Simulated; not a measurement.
The numbers below are computed, except where a source is named.
Effect of the nuclear size on the einsteinium ion Es2+, [Rn] 5f11. Code: a radial shooting solver on a logarithmic mesh with Libxc functionals. Model: Dirac Kohn-Sham, LDA (Slater exchange, Perdew-Wang correlation), spin-unpolarised, spherical densities, finite nucleus; open shells fill j = l - 1/2 first; Fermi nuclear charge, rms radius 5.85 fm. The rms radius is varied about that value; shifts are against it.

rms radius (fm)  total energy shift (eV)  density at nucleus (e/bohr^3)  1s1/2 shift (meV)  2s1/2 shift (meV)  5p1/2 shift (meV)  6s1/2 shift (meV)  6p1/2 shift (meV)  5f7/2 shift (meV)  7s1/2 (empty) shift (meV)
5.1309                              -166                      1.218e+07             -62800             -11400              -19.4              -41.3              -3.22               2.41                      -5.81
5.5814                             -62.9                      1.151e+07             -23800              -4330              -7.37              -15.7              -1.22              0.913                      -2.20
5.8505                                 0                      1.115e+07              0.000              0.000              0.000              0.000              0.000              0.000                      0.000
6.4121                               134                      1.048e+07              50800               9250               15.8               33.4               2.62              -1.95                       4.70
7.2078                               331                      9.682e+06             125000              22800               39.1               82.3               6.49              -4.81                       11.6

Slopes of the eigenvalues against <r^2> in GHz/fm^2, as finite differences over the two radii next to the reference (eigenvalue slopes, not the field-shift constants of lines): 1s1/2 1810000, 2s1/2 330000, 5p1/2 562, 6s1/2 1190, 6p1/2 93.4, 5f7/2 -69.5, 7s1/2 (empty) 167.

Run times: 5 timed runs behind this took 0.2 to 0.21 s of wall time each (median 0.2 s), on one thread of Arm Neoverse V2. The hosts were shared with other jobs.
